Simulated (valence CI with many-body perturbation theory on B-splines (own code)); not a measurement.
## Rf XXIII: electric-dipole lines

Level of theory: relativistic CI+MBPT: four valence electrons over a frozen Dirac-Fock core [Xe] 4f14 5d10, radial functions for each j: 7 s, 7 p, 7 d, 7 f, 4 g, 2 h, with the one-electron correlation potential Σ1, the two-electron term Σ2, the three-electron term Σ3, Breit, model QED; selected CI, second order for the rest, scaled by the run's own slope (own B-spline code, finite nucleus).

No measured levels were compared; by estimate terms of the open shell hold to a few per cent of their energy, and close levels can change places; configurations with another count of f electrons can be misplaced by thousands of cm⁻¹. The start configuration was taken from a lighter ion of the sequence.

Lines 101 to 150 of 532 in falling wavelength, among levels below 363050 cm⁻¹, chosen from the strongest by gf and those to the six lowest levels. Wavelengths and rates use the calculated energies, so an error of 2000 cm⁻¹ moves a line at 84.16 nm by 1.7 % and its rate by three times that or more. Electric multipoles are in the length gauge, E1 and E2 with the static RPA response of the core. Weak lines are less certain than strong ones. Lines between different terms over intervals too small for the method are left out, as are lines whose strength nearly cancels. Where a level lies close to another of its J and parity, the split of strength between their lines is uncertain. The highest levels of a list are the least certain.

Levels are named by their leading jj configuration (3d3/2^4 stands for four electrons in 3d with j = 3/2), which in mixed levels can hold well under half, so a name can repeat and another be missing. Letters in brackets count levels of one name in rising energy.

```tsv
λ vac (nm)	Upper	Lower	A (s⁻¹)	log gf	Branch %
84.16	(5f5/2 5f7/2^3) J=4 [c]	(5f5/2 5f7/2^2 6s) J=4 [g]	6.58e+05	-3.20	7.5
83.83	(5f5/2^2 5f7/2^2) J=3 [f]	(5f5/2 5f7/2^2 6s) J=4 [f]	6.82e+05	-3.30	10.0
83.67	(5f5/2^2 5f7/2^2) J=4 [a]	(5f5/2^2 5f7/2 6s) J=4 [d]	7.35e+05	-3.16	21.1
83.09	(5f5/2^2 5f7/2^2) J=5 [f]	(5f5/2 5f7/2^2 6s) J=4 [e]	3.82e+05	-3.36	2.7
83.08	(5f5/2 5f7/2^3) J=6 [c]	(5f7/2^3 6s) J=5 [b]	1.03e+06	-2.86	17.0
83.04	(5f5/2^4) J=2	(5f5/2^3 6s) J=2 [a]	1.62e+06	-3.08	34.8
82.65	(5f5/2^2 5f7/2^2) J=6 [b]	(5f5/2 5f7/2^2 6s) J=5 [b]	6.85e+05	-3.04	23.5
82.18	(5f5/2^3 5f7/2) J=4 [b]	(5f5/2^2 5f7/2 6s) J=5 [c]	1.01e+06	-3.04	20.3
81.80	(5f5/2^2 5f7/2^2) J=5 [a]	(5f5/2^2 5f7/2 6s) J=4 [d]	2.75e+05	-3.52	9.9
81.60	(5f5/2 5f7/2^2 6s) J=6 [d]	(5f7/2^2 6s^2) J=6	8.89e+05	-2.94	78.4
81.56	(5f5/2^2 5f7/2^2) J=5 [b]	(5f5/2 5f7/2^2 6s) J=5 [a]	3.31e+05	-3.44	9.8
81.28	(5f5/2 5f7/2 6s 6p1/2) J=2 [c]	(5f7/2 6s^2 6p1/2) J=3	1.21e+06	-3.22	0.0
80.95	(5f7/2^2 6s 6p1/2) J=4	(5f7/2 6s^2 6p1/2) J=3	5.98e+05	-3.28	0.1
80.94	(5f5/2^2 5f7/2^2) J=5 [b]	(5f5/2^2 5f7/2 6s) J=4 [d]	2.86e+05	-3.51	8.5
80.58	(5f5/2^3 5f7/2) J=4 [c]	(5f5/2^2 5f7/2 6s) J=5 [d]	3.55e+05	-3.51	6.2
80.49	(5f5/2^2 5f7/2 6s) J=1 [c]	(5f5/2^2 6s^2) J=0	3.57e+05	-3.98	9.5
80.37	(5f5/2^2 5f7/2^2) J=2 [a]	(5f5/2^2 5f7/2 6s) J=2 [d]	7.85e+05	-3.42	21.6
80.18	(5f5/2^4) J=2	(5f5/2^3 6s) J=1	1.68e+06	-3.09	36.2
80.10	(5f5/2^2 5f7/2^2) J=4 [c]	(5f5/2 5f7/2^2 6s) J=5 [c]	5.40e+05	-3.33	6.5
80.05	(5f5/2^3 5f7/2) J=4 [b]	(5f5/2^2 5f7/2 6s) J=3 [c]	9.85e+05	-3.07	19.8
79.96	(5f5/2^2 5f7/2 6s) J=5 [c]	(5f5/2 5f7/2 6s^2) J=5	5.75e+05	-3.22	53.6
79.92	(5f5/2^2 5f7/2^2) J=5 [d]	(5f5/2 5f7/2^2 6s) J=4 [d]	6.26e+05	-3.18	8.4
79.65	(5f5/2^2 5f7/2 6s) J=2 [a]	(5f5/2^2 6s^2) J=2	1.12e+05	-4.27	29.1
79.46	(5f5/2^2 5f7/2 6s) J=6 [c]	(5f5/2 5f7/2 6s^2) J=5	6.11e+05	-3.12	46.8
79.45	(5f5/2^2 5f7/2^2) J=4 [e]	(5f5/2 5f7/2^2 6s) J=4 [d]	5.48e+05	-3.33	7.5
79.38	(5f5/2 5f7/2^3) J=5 [c]	(5f5/2 5f7/2^2 6s) J=4 [g]	1.35e+06	-2.85	6.4
79.35	(5f5/2^2 5f7/2^2) J=5 [f]	(5f7/2^3 6s) J=5 [a]	5.21e+05	-3.27	3.6
79.13	(5f5/2^2 5f7/2^2) J=8 [c]	(5f5/2 5f7/2^2 6s) J=8 [b]	7.66e+05	-2.91	6.9
79.05	(5f5/2^2 5f7/2^2) J=5 [e]	(5f5/2 5f7/2^2 6s) J=4 [d]	1.04e+06	-2.97	8.2
79.02	(5f5/2^3 5f7/2) J=3 [b]	(5f5/2^2 5f7/2 6s) J=3 [a]	5.37e+05	-3.45	16.0
78.96	(5f5/2^2 5f7/2^2) J=6 [b]	(5f5/2 5f7/2^2 6s) J=6 [b]	6.36e+05	-3.11	21.9
78.96	(5f5/2^2 5f7/2 6s) J=3 [a]	(5f5/2^2 6s^2) J=2	2.18e+05	-3.85	83.2
78.81	(5f5/2 5f7/2^3) J=7 [b]	(5f7/2^3 6s) J=7	4.99e+05	-3.16	12.7
78.63	(5f5/2 5f7/2^3) J=4 [d]	(5f5/2 5f7/2^2 6s) J=3 [f]	2.47e+06	-2.69	16.2
78.59	(5f5/2^2 5f7/2^2) J=4 [a]	(5f5/2^2 5f7/2 6s) J=3 [d]	4.61e+05	-3.42	13.2
78.29	(5f5/2 5f7/2^3) J=3 [a]	(5f5/2 5f7/2^2 6s) J=3 [d]	4.92e+05	-3.50	7.5
78.19	(5f5/2^2 5f7/2^2) J=5 [a]	(5f5/2^2 5f7/2 6s) J=5 [d]	3.64e+05	-3.43	13.1
78.17	(5f5/2 5f7/2^3) J=1	(5f5/2 5f7/2^2 6s) J=1 [c]	1.17e+06	-3.49	21.9
78.01	(5f5/2 5f7/2^3) J=4 [c]	(5f7/2^3 6s) J=4 [a]	1.04e+06	-3.07	11.8
77.97	(5f5/2^2 5f7/2^2) J=6 [c]	(5f5/2 5f7/2^2 6s) J=5 [b]	1.10e+06	-2.89	33.8
77.81	(5f5/2^2 5f7/2 6s) J=2 [d]	(5f5/2 5f7/2 6s^2) J=3	1.62e+05	-4.13	30.3
77.58	(5f5/2^2 5f7/2^2) J=7 [c]	(5f5/2 5f7/2^2 6s) J=8 [b]	3.46e+05	-3.33	3.8
77.05	(5f5/2^2 5f7/2^2) J=3 [a]	(5f5/2^2 5f7/2 6s) J=3 [d]	5.67e+05	-3.45	15.4
76.76	(5f5/2 5f7/2^3) J=5 [b]	(5f7/2^3 6s) J=6	6.38e+05	-3.21	3.7
76.73	(5f5/2^2 5f7/2^2) J=4 [c]	(5f5/2 5f7/2^2 6s) J=4 [c]	7.55e+05	-3.22	9.1
76.44	(5f7/2^3 6s) J=2 [a]	(5f7/2^2 6s^2) J=2	2.10e+06	-3.04	81.7
76.38	(5f5/2 5f7/2^3) J=6 [c]	(5f7/2^3 6s) J=6	7.32e+05	-3.08	12.0
76.37	(5f5/2 5f7/2^3) J=4 [c]	(5f5/2 5f7/2^2 6s) J=4 [f]	4.34e+05	-3.47	4.9
76.34	(5f5/2 5f7/2^3) J=4 [c]	(5f5/2 5f7/2^2 6s) J=3 [e]	5.50e+05	-3.36	6.2
76.18	(5f5/2^2 5f7/2^2) J=8 [a]	(5f5/2^2 5f7/2 6s) J=7 [b]	3.36e+05	-3.30	44.9
```

(1) How does gf follow from A for the line at 78.29 nm?

Answers

(1) gf = 1.4992 × (2J+1)_upper × A / σ², with σ = 127734 cm⁻¹ and 2J+1 = 7: gf = 0.000316.

Cost: the calculation behind this took 6.7 min of wall time on one thread of Intel Xeon at 2.3 GHz. The host was shared, so the time is rough.
